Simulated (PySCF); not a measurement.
Run record: geometry optimisation, `BrC(F)(Br)Br`.

Computed with PBE0-D3(BJ)/def2-SVP geometry optimisation, gas phase (PySCF 2.14.0). Start geometry: GFN2-xTB. The input is one job of a driver script: a line of settings, then coordinates in Å.

Command:
```bash
OMP_NUM_THREADS=1 python probes_run.py task.json out
```

Input:
```
{"job": {"xc": "PBE0", "basis": "def2-SVP", "d3": "d3bj", "grid": 1, "shake": 0.01, "kind": "geom"}, "charge": 0, "multiplicity": 1}
F      0.027710    -0.001770     1.433370
C     -0.003660    -0.002300     0.103430
Br     1.744630    -0.546240    -0.524000
Br    -0.384850     1.789690    -0.547850
Br    -1.350270    -1.273360    -0.502830
```

Q: What does the run print?

A: 
```
step   0  E = -7858.32068911  max force = 0.006739
step   1  E = -7858.31690567  max force = 0.029868
step   2  E = -7858.32062646  max force = 0.009290
step   3  E = -7858.32112570  max force = 0.001838
step   4  E = -7858.32115084  max force = 0.000765
step   5  E = -7858.32115328  max force = 0.000230
optimisation converged
```

Energies in Eh; «max force» is the largest Cartesian gradient component in Eh/bohr.

Q: Give the first gradient maximum in eV/Å.

A: With 1 Eh/bohr = 51.422 eV/Å, 0.347 eV/Å.

Summary of the converged run: final energy -7858.32115 Eh after 5 steps; dipole 0.44 D.

Q: Where do the atoms end?

A: 0.018 Å rms from the input after alignment:
```
atom  x, y, z in Å
F1    -1.1115   -0.1114   -0.8933
C2    -0.0762   -0.0203   -0.0718
Br3    1.4299   -0.9303   -0.8772
Br4   -0.5469   -0.8546    1.6099
Br5    0.3341    1.8519    0.1970
```

Time: 40 s; peak memory 0.54 GiB. Hardware: Intel Xeon 6975P-C, one thread, no GPU, shared host with 192 logical CPUs at a one-minute load of 79.
Labels such as C1 count atoms from 1, the log's own numbers from 0.
